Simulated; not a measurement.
Consider the ligand exchange at a B–C bond: `BCBC` + `[BH2][AlH][OH]` → `B[O][AlH][BH2]` + `CBC`.

Program: an electronic-structure code. Geometries: PBE0-D4/def2-TZVP. ΔE: electronic, gas phase. CCSD(T)/CBS is the MP2 limit (def2-TZVPP, def2-QZVPP) plus CCSD(T) − MP2 in def2-TZVPP, frozen cores. Functionals use def2-TZVPP. HSE06 is defined as in plane-wave codes. Each species was taken in one conformer, which may not be the lowest.

| level | ΔE (kJ/mol) | difference from CCSD(T)/CBS |
| --- | --- | --- |
| BLYP-D4 | -130.1 | -7.1 |
| HSE06-D4 | -122.0 | 1.0 |
| ωB97X-V | -125.1 | -2.1 |
| ωB97M-V | -125.1 | -2.1 |
| B2PLYP | -131.4 | -8.4 |
| r2SCAN | -125.7 | -2.7 |
| r2SCAN0 | -126.6 | -3.6 |
| CCSD(T)/def2-SVP | -141.9 | -18.9 |
| MP2/CBS(def2) | -121.3 | 1.7 |
| CCSD/CBS(def2) | -125.0 | -2.0 |
| CCSD(T)/CBS | -123.0 | 0 |

Largest T1 diagnostic among the species: 0.014.

Leaving LDA and LC-ωPBE aside and taking each functional with its dispersion term where it has one, the values, not all of them listed here, spread over 18.6 kJ/mol, from BHLYP-D4 to revPBE-D4. In def2-TZVPP, CCSD(T) changes the Hartree–Fock value by +18.8 kJ/mol (the triples alone add +2.0 kJ/mol) and MP2 changes it by +20.4 kJ/mol. From BLYP to BHLYP (50 % exact exchange), in def2-TZVPP and without D4, ΔE moves by −3.1 kJ/mol.

CCSD(T)/CBS has its own doubt, a few kJ/mol and more with outer-core shells, so smaller differences from it don't rank the levels.

Wall-clock times of runs on species here (7 to 12 atoms): BLYP-D4/def2-TZVPP single point (4 runs), 1.5 to 3.5 s each; PBE0-D4/def2-TZVPP single point (4 runs), 1.8 to 4 s each; B97M-V/def2-TZVPP single point (4 runs), 5.5 to 14 s each; PBE0-D4/def2-TZVP vibrational analysis (4 runs), 46 s to 3.3 min each. They ran on 2 threads of Arm Neoverse V1 or Arm Neoverse V2 (where recorded). Some hosts were shared with other jobs. The program was a development build.
